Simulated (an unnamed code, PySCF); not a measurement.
B(H)3(CO) (CH₃BO), SMILES B.[O+]#[C-] (of its parts, which are bonded in the computed structure), neutral, multiplicity 1. Atoms are numbered in the order given.

```xyz
6

B      0.0000     0.0000    -1.3374
H     -1.0135    -0.5851    -1.6404
H      0.0000     1.1703    -1.6404
H      1.0135    -0.5851    -1.6404
O      0.0000     0.0000     1.3015
C      0.0000     0.0000     0.1746
```
Charge 0, spin multiplicity 1.

Geometry: PBE0-D3(BJ)/def2-TZVP. The isomer is the one that the SMILES or the coordinates give; other isomers of the formula were not compared.

Two levels are set side by side: PBE-D3(BJ)/def2-TZVP (unnamed code) and PBE0-D3(BJ)/def2-TZVP (unnamed code). Each level has its own optimised geometry; the coordinates shown are those of the second. Frequencies come from the Hessian of PySCF at each geometry. Differences are taken from unrounded values.

```csv
quantity,PBE0-D3(BJ)
mean bond length (Å),1.253
bond B1–C6 (Å),1.512
bond O5–C6 (Å),1.127
bond B1–H2 (Å),1.209
bond B1–H3 (Å),1.209
bond B1–H4 (Å),1.209
highest harmonic wavenumber (cm⁻¹),2549
mean harmonic wavenumber (cm⁻¹),1342
zero-point energy (kcal/mol),23.02
```

Task: What does PBE-D3(BJ) give, and how far is it from PBE0-D3(BJ)? (Estimate from the structure and the level; the computed values follow.)

Result: 
```tsv
quantity	PBE-D3(BJ)	PBE-D3(BJ) minus PBE0-D3(BJ)
mean bond length (Å)	1.259	0.006
bond B1–C6 (Å)	1.504	-0.008
bond O5–C6 (Å)	1.143	0.016
bond B1–H2 (Å)	1.216	0.007
bond B1–H3 (Å)	1.216	0.007
bond B1–H4 (Å)	1.216	0.007
highest harmonic wavenumber (cm⁻¹)	2483	-66
mean harmonic wavenumber (cm⁻¹)	1298	-43
zero-point energy (kcal/mol)	22.27	-0.74
```

GGA bonds tend to be longer and softer than those of functionals with exact exchange. Differences between two approximate levels are no errors against the true value.
